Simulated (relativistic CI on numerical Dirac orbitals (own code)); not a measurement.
Cf5+: 5f valence photoemission

Computed with this model: Dirac-Coulomb-Breit CI, separate exchange-only KLI orbitals for each configuration, model QED (radiative potential, 1s self-energy scaled to tabulated hydrogen-like ionisation energies), valence Slater integrals scaled by 0.9, multiplet model of photoemission in the sudden approximation; configurations [Rn] 5f7 → [Rn] 5f6; 300 K; Lorentzian 0.2 eV and Gaussian 0.3 eV FWHM. Energies are those of the free ion, without screening or charge transfer. The energies are binding energies and can lie tens of eV above those of solids. S is read from ⟨S²⟩ = S(S + 1).

Field parameters in Wybourne normalisation; cubic f-shell fields have B⁴₄ = √(5/14) B⁴₀ and B⁶₄ = −√(7/2) B⁶₀. The field is a parameter set, without covalency.

free ion: ground-state S = 3.27, centroid 74.88 eV. Peaks (eV, height): 72.8 (7), 73.5 (18), 74.1 (31), 75.3 (100), 76.3 (8).

Oh, B40 = -10830, B60 = 890 cm⁻¹: ground-state S = 3.27, centroid 74.88 eV. Peaks (eV, height): 72.7 (9), 73.4 (23), 74.6 (57), 75.3 (100), 76.2 (11).

Strongest unbroadened transitions for Oh, B40 = -10830, B60 = 890 cm⁻¹:

```csv
Energy (eV),Relative strength
73.40,100.0
73.88,73.4
73.89,47.5
74.16,50.6
74.47,76.0
74.54,84.5
74.84,43.8
74.85,51.6
74.93,60.4
75.04,52.1
75.05,54.4
75.08,97.3
75.11,70.7
75.31,74.9
75.32,88.3
75.41,80.1
75.43,56.8
75.48,76.0
```
